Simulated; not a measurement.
Reactions of Cl$_{2}$H$_{5}$NSi$_{2}$, SMILES `[SiH3]N[SiH](Cl)Cl`.

Computed with an electronic-structure code on PBE0-D4/def2-TZVP structures; ΔE is electronic, products minus reactants. CCSD(T)/CBS is the MP2 limit (def2-TZVPP, def2-QZVPP) plus CCSD(T) − MP2 in def2-TZVPP, frozen cores. This one scheme is used for every species. For Ge outer-core shells are correlated without core-valence functions, which leaves a few kJ/mol of doubt a bond. Scalar relativity is left out up to krypton. Each species was taken in one conformer, which may not be the lowest.

| reaction | MP2/CBS(def2) (kJ/mol) | CCSD(T)/CBS(def2) (kJ/mol) |
| --- | --- | --- |
| `[SiH3]N[SiH](Cl)Cl` + `OC(F)(F)F` → `FC(F)(F)O[SiH](Cl)Cl` + `N[SiH3]` | -11 | -12 |
| `[SiH3]N[SiH](Cl)Cl` + `O[SiH3]` → `[SiH3]O[SiH](Cl)Cl` + `N[SiH3]` | -50 | -51 |
| `[SiH3]N[SiH](Cl)Cl` + `[NH2][GeH2][Cl]` → `[Cl][GeH2][NH][SiH](Cl)Cl` + `N[SiH3]` | 3 | 5 |
| `[SiH3]N[SiH](Cl)Cl` + `OCO[SiH3]` → `OC([SiH3])O[SiH3]` + `N[SiH](Cl)Cl` | 78 | 75 |
| `[SiH3]N[SiH](Cl)Cl` + `O[CH2][GeH3]` → `O[CH2][GeH2][SiH3]` + `N[SiH](Cl)Cl` | 42 | 37 |
| `[SiH3]N[SiH](Cl)Cl` + H₂ → `[SiH3]N[SiH2]Cl` + HCl | 94 | 84 |
| `[SiH3]N[SiH](Cl)Cl` + `[OH][GeH3]` → `Cl[SiH](Cl)[O][GeH3]` + `N[SiH3]` | -55 | -56 |
| `[SiH3]N[SiH](Cl)Cl` + NH₃ → `N[SiH](Cl)N[SiH3]` + HCl | 36 | 33 |
| `[SiH3]N[SiH](Cl)Cl` → `Cl[Si]Cl` + `N[SiH3]` | 244 | 226 |

Largest T1 diagnostic: 0.013, for `Cl[Si]Cl`.

Wall times of runs on species here (2 to 13 atoms): PBE0-D4/def2-TZVPP single point (21 runs), 0.05 to 4.6 s each on 2 to 4 threads, plus one NVIDIA H100 GPU for 2 of the runs; PBE0-D4/def2-TZVP vibrational analysis (16 runs), 0.15 s to 2.9 min each on 2 to 4 threads. They ran on various AMD EPYC, Arm Neoverse and Intel Xeon processors (where recorded). Some hosts and some GPUs were shared with other jobs. The program was a development build.
